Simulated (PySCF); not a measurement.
AlH5O3, neutral, multiplicity 1. Atoms are numbered in the order given.

```xyz
9

Al     0.4645     0.3812     0.0000
H      2.0002     0.7635     0.0000
O     -0.4428     0.4840     1.4799
H     -0.3543     1.1528     2.1622
O     -0.4428     0.4840    -1.4799
H     -0.3543     1.1528    -2.1622
O      0.0918    -1.5700     0.0000
H     -0.4896    -1.6046    -0.7842
H     -0.4896    -1.6046     0.7842
```

The structure is a stationary point at B3LYP-D3(BJ)/def2-SVP. The values are those of a single conformer.

Calculation: PySCF with PBE/def2-TZVP.

Atomic charges (e):

| atom | IAO | meta-Löwdin | Löwdin |
|---|---|---|---|
| Al1 | 1.05 | 0.91 | -0.36 |
| H2 | -0.25 | -0.18 | -0.12 |
| O3 | -0.85 | -0.80 | -0.16 |
| H4 | 0.36 | 0.34 | 0.17 |
| O5 | -0.85 | -0.80 | -0.16 |
| H6 | 0.36 | 0.34 | 0.17 |
| O7 | -0.61 | -0.55 | 0.04 |
| H8 | 0.39 | 0.38 | 0.21 |
| H9 | 0.39 | 0.38 | 0.21 |
